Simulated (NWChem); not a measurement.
Molecule: CH$_{2}$FNOSi; SMILES F[Si@H]1N=CO1

```xyz
7

F      0.0082     1.7986    -0.4723
Si    -0.0583     0.4560     0.4033
N     -1.1092    -0.8490    -0.1392
C      0.0060    -1.4588    -0.3239
O      1.1304    -0.7183    -0.0693
H     -0.0160     0.8392     1.8262
H      0.1649    -2.5000    -0.6448
```
Atoms are numbered in this order, from 1.

Level: PBE0/def2-SVP (NWChem), optimised geometry, unscaled harmonic frequencies. 

**Question.** List the harmonic frequencies with IR intensities, and the thermochemistry.

**Answer.** 
```csv
frequency (cm⁻¹),IR intensity (km/mol)
204,2.4
253,5.7
466,44.4
614,45.9
677,57.4
702,27.7
849,38.6
943,79.1
1005,183.5
1011,68.9
1147,180.6
1305,12.6
1632,177.5
2344,90.8
3168,14.2
```

| Item | Value |
|---|---|
| zero-point energy | 23.3 kcal/mol |
| thermal correction to the enthalpy at 298.15 K (with zero-point energy) | 26.9 kcal/mol |
| heat capacity Cv | 15.8 cal/(mol K) |
| entropy at 298.15 K and 1 atm (symmetry number 1) | 71.0 cal/(mol K) |
| dipole moment | 1.35 D |

Rigid rotor and harmonic oscillator.
